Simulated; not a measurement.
**A barrier at the coupled-cluster level**

Start structure (SiN₂H₅SF, singlet), relaxed at PBE0-D4/def2-TZVP:

```
10
angstrom
Si 0.2630 -0.0447 -0.0164
F 1.5919 -0.6124 -0.7062
S 0.6195 -0.1755 2.0844
H 1.4609 -1.2157 1.9697
N -0.1067 1.5835 -0.2594
N -0.9672 -0.9668 -0.7382
H -0.5367 1.8981 -1.1129
H 0.3562 2.3192 0.2458
H -1.9168 -0.8840 -0.4145
H -0.7641 -1.9016 -1.0524
```

The step: SiN₂H₅SF ([NH2][Si]([NH2])([F])[SH]) → SiN₂H₄S ([NH2][Si]([NH2])[S]) + HF; bonds formed: F2–H4; bonds broken: Si1–F2, S3–H4. Computed with an electronic-structure code (basis: def2-TZVPP and def2-QZVPP); correlated methods freeze the cores. Extrapolation: Hartree–Fock as exp(−7.88 √X), correlation as X^−2.97. Energies below are by CCSD(T) at an estimated basis limit (MP2 extrapolated from triple and quadruple zeta, plus CCSD(T) − MP2 in triple zeta).

**Question.** What are the electronic barrier and the energy of the step, from the start structure to the end structure? (An estimate is asked for; the value comes from the calculation.)

**Answer.** Computed: Barrier 201.9 kJ/mol; step energy 185.1 kJ/mol (uphill); reverse barrier, their difference, 16.8 kJ/mol. Barrier and step energy count from the start structure, the reverse barrier from the end structure.

The saddle point: One imaginary mode of 336i cm⁻¹.
| pair | start (Å) | saddle (Å) | end (Å) |
| --- | --- | --- | --- |
| F2–H4 | 2.75 | 1.05 | 0.94 |
| Si1–F2 | 1.60 | 2.03 | 3.10 |
| S3–H4 | 1.34 | 1.85 | 2.19 |

Zero-point energy (harmonic, PBE0-D4): ZPE is 174.2 kJ/mol at the start and 168.7 kJ/mol at the saddle, so the barrier goes from 201.9 to 196.4 kJ/mol.

First-order rate constant out of the start structure at 698 K by transition-state theory, with harmonic vibrational free energies alone and no tunnelling: ΔA‡ = 197.5 kJ/mol, so k = (kB T/h) exp(−ΔA‡/kB T) ≈ 10^-2 s⁻¹ (an order of magnitude at best: rotation, the number of equivalent paths and anharmonicity are left out).

T1 diagnostic: at most 0.012.

Labels in which every atom is bracketed show which atoms are joined, not bond orders.

For scale, one of the runs: CCSD(T)/def2-TZVPP, 247 basis functions, launched by `dft run in.yaml --threads 4 --pin off --events-out ev --progress --plain --max-ram 9574MiB`. Hardware: 4 CPU threads of an Arm Neoverse V1, shared host. Wall time 2.6 min; peak host memory 5 GiB.
